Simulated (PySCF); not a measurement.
Species: C₃H₆ClSi₂ (charge -1).
Bonds: C1–C2, C2–C3 (triple), C3–Si4, Si4–Si5, Si4–Cl6. Hydrogens: H7, H8, H9 on C1; H10, H11, H12 on Si5.
Bond orders are those of one Lewis drawing.

Method: PBE0-D3(BJ)/def2-SVP geometry optimisation, gas phase in PySCF 2.14.0; density fitting, grid level 1; the optimiser is geomeTRIC in internal coordinates, started from a GFN2-xTB structure.

Step 3: E = -31461.6862 eV
```
atom  x, y, z in Å  |  force x, y, z in eV/Å
C1      2.7887   -0.6097    0.0103    0.071  -0.035  -0.017
C2      1.4914   -0.0618    0.3684   -0.061  -0.007  -0.008
C3      0.3880    0.3955    0.6493    0.059  -0.001  -0.003
Si4    -1.2293    1.0653    1.3476   -0.021  -0.162   0.059
Si5    -2.5992   -0.1276   -0.2146    0.019   0.098   0.077
Cl6    -1.2821    3.0242    0.3250   -0.039   0.103  -0.103
H7      3.4914   -0.6351    0.8638   -0.023   0.009   0.003
H8      3.2753   -0.0206   -0.7873   -0.022   0.005   0.005
H9      2.7046   -1.6452   -0.3656   -0.013   0.013   0.001
H10    -4.0388    0.3402   -0.1359    0.016  -0.049  -0.019
H11    -2.3138   -0.1304   -1.7036    0.029   0.002   0.052
H12    -2.6751   -1.5957    0.1609   -0.015   0.024  -0.047
```

Step 4: E = -31461.6949 eV
```
atom  x, y, z in Å  |  force x, y, z in eV/Å
C1      2.7522   -0.6214   -0.0031    0.058  -0.031  -0.013
C2      1.4693   -0.0535    0.3765   -0.041   0.001  -0.002
C3      0.3791    0.4224    0.6772    0.039   0.004   0.012
Si4    -1.2322    1.0973    1.3914   -0.041  -0.177  -0.002
Si5    -2.5602   -0.1286   -0.1918    0.065   0.130   0.090
Cl6    -1.3314    3.0269    0.3061   -0.036   0.076  -0.085
H7      3.4751   -0.6383    0.8335   -0.019   0.010   0.002
H8      3.2241   -0.0518   -0.8233   -0.018   0.006   0.005
H9      2.6489   -1.6626   -0.3577   -0.014   0.013   0.001
H10    -4.0130    0.3010   -0.1751    0.013  -0.029  -0.011
H11    -2.1889   -0.0865   -1.6581   -0.001  -0.008   0.023
H12    -2.6218   -1.6058    0.1428   -0.004   0.004  -0.021
```

Q: Estimate the geometry and energy of step 5. (The exact step hangs on the optimiser's Hessian estimate; all steps are aligned on step 4, rigid shifts and turns removed.)

A: E = -31461.6985 eV, largest force 0.102 eV/Å
```
atom  x, y, z in Å  |  force x, y, z in eV/Å
C1      2.7221   -0.6332   -0.0133    0.013  -0.007  -0.001
C2      1.4517   -0.0484    0.3844   -0.009   0.000  -0.002
C3      0.3730    0.4424    0.7012    0.009   0.015   0.023
Si4    -1.2355    1.1172    1.4261   -0.027  -0.088  -0.044
Si5    -2.5228   -0.1219   -0.1711    0.055   0.064   0.048
Cl6    -1.3857    3.0202    0.2774   -0.020   0.014  -0.023
H7      3.4605   -0.6420    0.8094   -0.004   0.005   0.000
H8      3.1789   -0.0786   -0.8517   -0.004   0.004   0.000
H9      2.6013   -1.6782   -0.3495   -0.004   0.006  -0.001
H10    -3.9857    0.2676   -0.2004    0.003   0.000   0.003
H11    -2.0920   -0.0379   -1.6168   -0.015  -0.005  -0.005
H12    -2.5645   -1.6081    0.1225    0.003  -0.008   0.002
```

The energy changes by -0.0037 eV. The first-order estimate −F·Δx gives -0.0085 eV and the mean of the old and new forces, exact on a quadratic surface, -0.0048 eV. The step makes an angle of 81° with the force vector and moves no atom by more than 0.116 Å.

The cost below is that of the whole optimisation. The run took 43 s wall on Arm Neoverse V1, one thread (shared host), and the process peaked at 0.53 GiB of memory.
